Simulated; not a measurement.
Reaction (ligand exchange at the Si–N bond): `CN[SiH2]F` + H₂Te → `F[SiH2][TeH]` + CH₃NH₂

Calculated with an electronic-structure code (gas phase, PBE0-D4/def2-TZVP geometries, no zero-point term in ΔE). CBS: MP2 limit from def2 TZ/QZ plus the TZ coupled-cluster correction, frozen cores. Functionals use def2-TZVPP. B3LYP here is the variant with VWN-RPA as its local correlation; programs differ in this. Elements past krypton have def2 core potentials. For Te outer-core shells are correlated without core-valence functions, which leaves a few kJ/mol of doubt a bond. Each species was taken in one conformer, which may not be the lowest.

```tsv
level	ΔE (kJ/mol)	difference from CCSD(T)/CBS
B3LYP-D4	17.6	4.0
BHLYP-D4	19.3	5.7
CAM-B3LYP-D4	25.0	11.4
B2PLYP	17.9	4.3
BLYP	14.7	1.1
PBE0	7.7	-5.9
B3LYP	17.0	3.4
r2SCANh	12.4	-1.2
r2SCAN0	12.9	-0.7
RPA@PBE/def2-TZVPP	22.0	8.4
HF/def2-TZVPP	24.0	10.4
MP2/def2-TZVPP	15.9	2.3
SCS-MP2/def2-TZVPP	19.6	6.0
MP2/def2-QZVPP	12.2	-1.4
SCS-MP2/def2-QZVPP	16.2	2.6
MP2/CBS(def2)	9.3	-4.3
CCSD(T)/CBS	13.6	0
```

Problem. What do rigid-rotor, harmonic-oscillator terms from PBE0-D4/def2-TZVP frequencies (298.15 K, 1 bar) make of the CCSD(T)/CBS value? (An estimate is asked.)

Solution. The program gave: ΔZPE = +11.3 kJ/mol, ΔH = +24.1 kJ/mol, ΔS = 11 J/(mol·K), ΔG = +20.8 kJ/mol.

Largest T1 diagnostic among the species: 0.011.

Leaving LDA and LC-ωPBE aside and taking each functional with its dispersion term where it has one, the values, not all of them listed here, spread over 19.4 kJ/mol, from PBE-D4 to CAM-B3LYP-D4. LDA lies +11.7 kJ/mol from PBE without D4. At CCSD(T), def2-SVP lies +10.9 kJ/mol from the extrapolated value and def2-TZVPP +6.6 kJ/mol. In def2-TZVPP, CCSD(T) changes the Hartree–Fock value by −3.8 kJ/mol (the triples alone add −1.6 kJ/mol) and MP2 changes it by −8.1 kJ/mol.

CCSD(T)/CBS has its own doubt, a few kJ/mol and more with outer-core shells, so smaller differences from it don't rank the levels.

Wall-clock times of runs on species here (3 to 10 atoms): CCSD(T)/def2-SVP single point (4 runs), 0.25 to 6 s each; PBE0-D4/def2-TZVPP single point (4 runs), 0.25 to 3.2 s each; CAM-B3LYP-D4/def2-TZVPP single point (4 runs), 0.35 to 5.5 s each; CCSD(T)/def2-QZVPP single point, 3 s; MP2/def2-QZVPP single point (3 runs), 4.9 to 23 s each; PBE0-D4/def2-TZVP vibrational analysis (4 runs), 1.5 s to 3.2 min each. They ran on 2 threads of AMD EPYC 7R13 or Arm Neoverse V2 (where recorded). Some hosts were shared, so the times are rough. The program was a development build.
